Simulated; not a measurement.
Relaxation of [digermane]+ (intended: bonds 1 Ge–Ge, 6 Ge–H; every atom displaced at random, sigma 0.30 A). Method: PBE0/def2-TZVP, unrestricted as run.

Input:
```yaml
crystal:
  periodic: [false, false, false]
  atoms:
    - { symbol: Ge, position_ang: [-1.6805, 0.1948, 0.2011] }
    - { symbol: Ge, position_ang: [1.5105, -0.1546, 0.168] }
    - { symbol: H, position_ang: [-1.5147, -1.0184, -1.0455] }
    - { symbol: H, position_ang: [-1.2295, 1.5796, -0.1428] }
    - { symbol: H, position_ang: [-1.4627, -0.2165, 1.854] }
    - { symbol: H, position_ang: [1.3227, -1.4625, 0.6008] }
    - { symbol: H, position_ang: [1.516, 1.147, 0.0675] }
    - { symbol: H, position_ang: [1.5384, -0.0694, -1.7031] }
basis:
  gaussian: { orbitals: def2-TZVP }
hamiltonian:
  xc: pbe0
total_charge: 1
magnetization:
  spin_polarized: true
  initial_magnetization: 1
relax:
  f_tol: 0.004
  max_steps: 150
  escape_saddle: false
```

Output:

```
[...]
these checks for a lower state are left out or cut short: starts, cluster_reference, orbital_swaps, neighbouring_geometries, increment
integrals: 0.06 GiB planned
1066 factors; their error is unknown
mean field: 0.84 GiB planned
mean field -113110.39211683 eV, -4156.7302413160 hartree, gradient 4.4e-6 eV, S^2 0.752776; 0 other end points of the search recorded, 0 dependent functions left out
the calculation of the forces begins
reference -113110.39214645 eV, -4156.7302424044 hartree; 35, 34 occupied and 97, 98 virtual orbitals, 1066 factors
relax step   5: F+E_penalty+E_count = -113110.39211683 eV  Δ(F+E_penalty+E_count) = -1.450e-2 eV  max|allowed force component| = 1.816e-2 eV/Å  Δτ_max = 0.0997 Å  (31 SCF iters, accepted)
these checks for a lower state are left out or cut short: starts, cluster_reference, orbital_swaps, neighbouring_geometries, increment
integrals: 0.06 GiB planned
1066 factors; their error is unknown
mean field: 0.84 GiB planned
mean field -113110.39292393 eV, -4156.7302709765 hartree, gradient 5.7e-5 eV, S^2 0.752655; 0 other end points of the search recorded, 0 dependent functions left out
the calculation of the forces begins
reference -113110.39295360 eV, -4156.7302720670 hartree; 35, 34 occupied and 97, 98 virtual orbitals, 1066 factors
relax step   6: F+E_penalty+E_count = -113110.39292393 eV  Δ(F+E_penalty+E_count) = -8.071e-4 eV  max|allowed force component| = 8.271e-2 eV/Å  Δτ_max = 0.0466 Å  (28 SCF iters, accepted)
these checks for a lower state are left out or cut short: starts, cluster_reference, orbital_swaps, neighbouring_geometries, increment
integrals: 0.06 GiB planned
1066 factors; their error is unknown
mean field: 0.84 GiB planned
mean field -113110.39498268 eV, -4156.7303466340 hartree, gradient 5.6e-5 eV, S^2 0.752718; 0 other end points of the search recorded, 0 dependent functions left out
the calculation of the forces begins
reference -113110.39501222 eV, -4156.7303477197 hartree; 35, 34 occupied and 97, 98 virtual orbitals, 1066 factors
relax step   7: F+E_penalty+E_count = -113110.39498268 eV  Δ(F+E_penalty+E_count) = -2.059e-3 eV  max|allowed force component| = 9.106e-3 eV/Å  Δτ_max = 0.0427 Å  (27 SCF iters, accepted)
these checks for a lower state are left out or cut short: starts, cluster_reference, orbital_swaps, neighbouring_geometries, increment
integrals: 0.06 GiB planned
1066 factors; their error is unknown
mean field: 0.84 GiB planned
mean field -113110.39556301 eV, -4156.7303679609 hartree, gradient 6.5e-5 eV, S^2 0.752729; 0 other end points of the search recorded, 0 dependent functions left out
the calculation of the forces begins
reference -113110.39559250 eV, -4156.7303690446 hartree; 35, 34 occupied and 97, 98 virtual orbitals, 1066 factors
relax step   8: F+E_penalty+E_count = -113110.39556301 eV  Δ(F+E_penalty+E_count) = -5.803e-4 eV  max|allowed force component| = 3.043e-2 eV/Å  Δτ_max = 0.0501 Å  (25 SCF iters, accepted)
these checks for a lower state are left out or cut short: starts, cluster_reference, orbital_swaps, neighbouring_geometries, increment
integrals: 0.06 GiB planned
1066 factors; their error is unknown
mean field: 0.84 GiB planned
mean field evaluation 64: about -113110.3958 eV, gradient 5.6e-5 eV
mean field -113110.39582297 eV, -4156.7303775143 hartree, gradient 5.6e-5 eV, S^2 0.752725; 0 other end points of the search recorded, 0 dependent functions left out
the calculation of the forces begins
reference -113110.39585245 eV, -4156.7303785975 hartree; 35, 34 occupied and 97, 98 virtual orbitals, 1066 factors
relax step   9: F+E_penalty+E_count = -113110.39582297 eV  Δ(F+E_penalty+E_count) = -2.600e-4 eV  max|allowed force component| = 2.779e-2 eV/Å  Δτ_max = 0.0110 Å  (27 SCF iters, accepted)
these checks for a lower state are left out or cut short: starts, cluster_reference, orbital_swaps, neighbouring_geometries, increment
integrals: 0.06 GiB planned
1066 factors; their error is unknown
mean field: 0.84 GiB planned
mean field -113110.39620275 eV, -4156.7303914707 hartree, gradient 6.0e-5 eV, S^2 0.752726; 0 other end points of the search recorded, 0 dependent functions left out
the calculation of the forces begins
reference -113110.39623220 eV, -4156.7303925530 hartree; 35, 34 occupied and 97, 98 virtual orbitals, 1066 factors
relax step  10: F+E_penalty+E_count = -113110.39620275 eV  Δ(F+E_penalty+E_count) = -3.798e-4 eV  max|allowed force component| = 2.442e-2 eV/Å  Δτ_max = 0.0295 Å  (25 SCF iters, accepted)
these checks for a lower state are left out or cut short: starts, cluster_reference, orbital_swaps, neighbouring_geometries, increment
integrals: 0.06 GiB planned
1066 factors; their error is unknown
mean field: 0.84 GiB planned
mean field -113110.39630390 eV, -4156.7303951881 hartree, gradient 5.6e-5 eV, S^2 0.752728; 0 other end points of the search recorded, 0 dependent functions left out
the calculation of the forces begins
reference -113110.39633334 eV, -4156.7303962701 hartree; 35, 34 occupied and 97, 98 virtual orbitals, 1066 factors
relax step  11: F+E_penalty+E_count = -113110.39630390 eV  Δ(F+E_penalty+E_count) = -1.012e-4 eV  max|allowed force component| = 1.899e-2 eV/Å  Δτ_max = 0.0129 Å  (27 SCF iters, accepted)
these checks for a lower state are left out or cut short: starts, cluster_reference, orbital_swaps, neighbouring_geometries, increment
integrals: 0.06 GiB planned
1066 factors; their error is unknown
mean field: 0.84 GiB planned
mean field -113110.39635159 eV, -4156.7303969406 hartree, gradient 5.7e-5 eV, S^2 0.752727; 0 other end points of the search recorded, 0 dependent functions left out
the calculation of the forces begins
reference -113110.39638103 eV, -4156.7303980226 hartree; 35, 34 occupied and 97, 98 virtual orbitals, 1066 factors
relax step  12: F+E_penalty+E_count = -113110.39635159 eV  Δ(F+E_penalty+E_count) = -4.769e-5 eV  max|allowed force component| = 2.335e-2 eV/Å  Δτ_max = 0.0212 Å  (26 SCF iters, accepted)
these checks for a lower state are left out or cut short: starts, cluster_reference, orbital_swaps, neighbouring_geometries, increment
integrals: 0.06 GiB planned
1066 factors; their error is unknown
mean field: 0.84 GiB planned
mean field -113110.39636665 eV, -4156.7303974941 hartree, gradient 5.6e-5 eV, S^2 0.752727; 0 other end points of the search recorded, 0 dependent functions left out
the calculation of the forces begins
reference -113110.39639610 eV, -4156.7303985763 hartree; 35, 34 occupied and 97, 98 virtual orbitals, 1066 factors
relax step  13: F+E_penalty+E_count = -113110.39636665 eV  Δ(F+E_penalty+E_count) = -1.506e-5 eV  max|allowed force component| = 1.518e-2 eV/Å  Δτ_max = 0.0141 Å  (27 SCF iters, accepted)
these checks for a lower state are left out or cut short: starts, cluster_reference, orbital_swaps, neighbouring_geometries, increment
integrals: 0.06 GiB planned
1066 factors; their error is unknown
mean field: 0.84 GiB planned
mean field -113110.39641015 eV, -4156.7303990927 hartree, gradient 5.6e-5 eV, S^2 0.752729; 0 other end points of the search recorded, 0 dependent functions left out
the calculation of the forces begins
reference -113110.39643959 eV, -4156.7304001746 hartree; 35, 34 occupied and 97, 98 virtual orbitals, 1066 factors
relax step  14: F+E_penalty+E_count = -113110.39641015 eV  Δ(F+E_penalty+E_count) = -4.350e-5 eV  max|allowed force component| = 2.126e-3 eV/Å  Δτ_max = 0.0120 Å  (27 SCF iters, accepted)
integrals: 0.06 GiB planned
1066 factors; their error is unknown
mean field: 0.84 GiB planned
mean field evaluation 96: about -113109.8553 eV, gradient 3.0e-1 eV
mean field -113110.39641015 eV, -4156.7303990927 hartree, gradient 5.6e-5 eV, S^2 0.752729; 1 other end points of the search recorded, 0 dependent functions left out
the calculation of the forces begins
reference -113110.39643959 eV, -4156.7304001746 hartree; 35, 34 occupied and 97, 98 virtual orbitals, 1066 factors
Total energy: -113110.39643959 eV, -4156.7304001746 hartree
Atom 0 at    -1.386350     0.127878     0.140303 Å, force    -0.000173     0.000634     0.000208 eV/Å
Atom 1 at     1.386393    -0.127906    -0.140161 Å, force     0.000139    -0.001109    -0.000812 eV/Å
Atom 2 at    -1.778967    -1.081288    -0.700569 Å, force    -0.000044     0.001182     0.000916 eV/Å
Atom 3 at    -1.516878     1.514604    -0.478863 Å, force    -0.000219    -0.001889     0.000949 eV/Å
Atom 4 at    -1.441218     0.003784     1.658515 Å, force    -0.000101     0.000107    -0.002126 eV/Å
Atom 5 at     1.517337    -1.515230     0.477583 Å, force     0.000080     0.002115    -0.000858 eV/Å
Atom 6 at     1.779490     1.080512     0.701488 Å, force     0.000087    -0.000748    -0.000365 eV/Å
Atom 7 at     1.440393    -0.002354    -1.658295 Å, force     0.000232    -0.000293     0.002088 eV/Å
Dipole moment:    -0.000015    -0.000008     0.000018 e Å
```

Vibrations at the relaxed geometry, end of the output:

```
Total energy: -113110.39645408 eV, -4156.7304007072 hartree
Atom 0 at    -1.386350     0.127878     0.140302 Å, force    -0.000146     0.000629     0.000200 eV/Å
Atom 1 at     1.386393    -0.127906    -0.140161 Å, force     0.000109    -0.001106    -0.000804 eV/Å
Atom 2 at    -1.778967    -1.081288    -0.700569 Å, force    -0.000079     0.001193     0.000910 eV/Å
Atom 3 at    -1.516878     1.514604    -0.478863 Å, force    -0.000234    -0.001897     0.000931 eV/Å
Atom 4 at    -1.441218     0.003783     1.658515 Å, force    -0.000082     0.000095    -0.002139 eV/Å
Atom 5 at     1.517337    -1.515230     0.477583 Å, force     0.000096     0.002124    -0.000840 eV/Å
Atom 6 at     1.779490     1.080512     0.701488 Å, force     0.000122    -0.000756    -0.000359 eV/Å
Atom 7 at     1.440393    -0.002354    -1.658295 Å, force     0.000214    -0.000282     0.002101 eV/Å
Dipole moment:    -0.000015    -0.000008     0.000018 e Å
Vibrations: 96.08 141.79 238.88 239.13 299.37 299.61 658.27 715.77 835.97 836.08 842.48 842.57 2189.18 2190.01 2234.94 2235.12 2241.28 2241.46 cm⁻¹, zero-point energy 1.201282 eV
```

Outcome: the intended bonds are there; minimum. <S²> = 0.75. Bonds are judged by distance (1.2 times the sum of covalent radii, 1.32 for bridging hydrogen, 1.5 where pieces are held stiffly; atoms across a flat four-ring of two O, N, S or halogen bridges, and doubly bridged s-block atoms, are not joined).
